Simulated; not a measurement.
Mulliken charges of BrNO, SMILES `O=NBr` from ωB97M-V/def2-TZVPP (PBE0-D4/def2-TZVP geometry).

```tsv
atom	x (Å)	y (Å)	z (Å)	charge (e)
O1	0.942	-0.646	0.449	0.006
N2	-0.045	-0.637	-0.093	0.205
Br3	-0.897	1.283	-0.356	-0.212
```

Task: By hand: the dipole of these point charges (1 e Å = 4.8032 D).

Result: Σ q r = (0.187, -0.406, 0.059) e Å, of length 0.451 e Å = 2.17 D.

Task: How does the dipole of the full density compare? (An estimate is asked.)

Result: The calculation gave: (0.239, -0.344, 0.094) e Å, 2.06 D; the point charges give 1.05 times that, at 11° from its direction.

Point charges leave out the atoms' own dipoles, such as those of lone pairs, and Mulliken's split depends on the basis, so the close match here is no proof of good charges.

Wall-clock times of runs on this molecule (3 atoms): PBE0-D4/def2-TZVPP single point, 0.6 s; PBE0-D4/def2-TZVP vibrational analysis, 7.5 s. They ran on 4 threads of Arm Neoverse V1. The hosts were shared with other jobs. The program was a development build.
